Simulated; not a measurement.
Species: neutral tennessine. Configuration: [Rn] 5f14 6d10 7s2 7p5 (a chosen configuration; the ground configuration is not known).

Calculated with a radial shooting solver on a logarithmic mesh with Libxc functionals: Dirac Kohn-Sham, PW91, spin-unpolarised, spherical densities, point nucleus; open shells fill j = l - 1/2 first.

Energy parts (eV):
total: -1465156.71
kinetic: 2315418.64
electron-nucleus: -4269456.72
Hartree: 510140.37
exchange-correlation: -21259.00

Orbitals (lengths in bohr, moments of r in powers of bohr; <r^-3> diverges for s and p1/2; r(max) is where P^2 peaks):
orbital	occ.	eigenvalue (eV)	<r^4>	r(max)	<r^-3>	<r^2>
1s1/2	2	-219146.9	4.447e-08	0.004490	-	0.0001162
2s1/2	2	-45620.30	5.147e-06	0.03120	-	0.001642
2p1/2	2	-44175.08	2.650e-06	0.01965	-	0.001042
2p3/2	4	-29989.16	9.602e-06	0.03281	88020	0.002199
3s1/2	2	-12344.50	0.0001902	0.09106	-	0.01106
3p1/2	2	-11722.79	0.0001536	0.08269	-	0.009654
3p3/2	4	-8259.330	0.0003872	0.1080	24470	0.01570
3d3/2	4	-7438.673	0.0002304	0.08129	4447	0.01142
3d5/2	6	-6891.507	0.0002871	0.08723	2834	0.01291
4s1/2	2	-3614.561	0.003572	0.2026	-	0.04990
4p1/2	2	-3323.543	0.003447	0.1974	-	0.04844
4p3/2	4	-2321.558	0.007566	0.2433	7329	0.07241
4d3/2	4	-1918.138	0.007040	0.2293	1314	0.06815
4d5/2	6	-1767.283	0.008406	0.2405	804.5	0.07469
4f5/2	6	-1239.838	0.006627	0.1953	222.0	0.06295
4f7/2	8	-1194.814	0.007193	0.2000	199.1	0.06578
5s1/2	2	-989.0488	0.05011	0.4018	-	0.1902
5p1/2	2	-859.6055	0.05448	0.4053	-	0.1969
5p3/2	4	-563.1829	0.1169	0.4898	2164	0.2889
5d3/2	4	-389.3648	0.1478	0.5025	356.4	0.3193
5d5/2	6	-349.5087	0.1772	0.5248	213.5	0.3496
5f5/2	6	-141.4201	0.3157	0.5519	46.44	0.4443
5f7/2	8	-132.2908	0.3466	0.5634	40.98	0.4651
6s1/2	2	-206.2974	0.7692	0.7807	-	0.7455
6p1/2	2	-157.4483	0.9850	0.8151	-	0.8366
6p3/2	4	-88.1422	2.435	1.003	476.8	1.308
6d3/2	4	-33.3546	5.910	1.150	57.44	1.952
6d5/2	6	-27.1452	7.812	1.215	32.54	2.228
7s1/2	2	-24.1792	22.65	1.672	-	3.920
7p1/2	2	-12.2559	48.55	1.892	-	5.552
7p3/2	3	-4.5745	235.1	2.596	41.95	11.74

The highest occupied level is 7p3/2 at -4.575 eV. The density falls to 0.001 e/bohr^3 at r = 4.88 bohr.

Run on one thread of a shared host, so times are rough (AMD EPYC 7R43 64-Core Processor): 0.26 s of CPU time, 0.26 s wall, 15 iterations on 2728 mesh points.
